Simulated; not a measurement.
Te4+, 48 electrons, occupied as [Kr] 4d10 5s2 (the NIST ground configuration). Method: scalar-relativistic Kohn-Sham, LDA (Slater exchange, Perdew-Wang correlation), spin-polarised, spherical densities, finite nucleus; Fermi nuclear charge, rms radius 4.7423 fm; computed with a radial shooting solver on a logarithmic mesh with Libxc functionals.

Radial electron density D(r) = 4 pi r^2 rho(r):

r (bohr)  D(r) (e/bohr)
0.001694          4.469
0.001956          5.677
0.002241          7.088
0.002589          8.923
0.002966          11.03
0.003425          13.73
0.003956          16.96
0.004532          20.54
0.005234          24.92
0.005996          29.61
0.006925          35.10
0.007934          40.67
0.009163          46.76
0.0105            52.43
0.01212           57.97
0.014             62.58
0.01604           65.67
0.01853           67.27
0.02122           67.09
0.02451           65.29
0.02808           62.66
0.03243           59.91
0.03716           58.53
0.04291           59.56
0.04956           63.77
0.05678           70.30
0.06557           78.28
0.07512           84.44
0.08676           86.89
0.0994            84.08
0.1148            76.52
0.1315            68.07
0.1519            62.00
0.1754            61.80
0.201             66.29
0.2321            71.49
0.2659            71.52
0.3071            63.34
0.3518            49.65
0.4063            34.69
0.4655            25.52
0.5376            22.96
0.6209            24.94
0.7113            26.59
0.8215            25.10
0.9412            20.67
1.087             14.74
1.245             9.771
1.438             6.020
1.648             3.783
1.903             2.297
2.198             1.316
2.518            0.6905
2.908            0.2891
3.331            0.1014
3.847           0.02524
4.408          0.004993
5.09          0.0006206

D(r) has 4 maxima, at r = 0.0194, 0.0861, 0.249, 0.723 bohr, and minima at 0.0381, 0.163, 0.529 bohr, inside which lie 1.99, 11.14, 28.98 electrons.

Time and hardware: the run behind this needed 0.23 s (wall time) on one thread (processor not recorded).
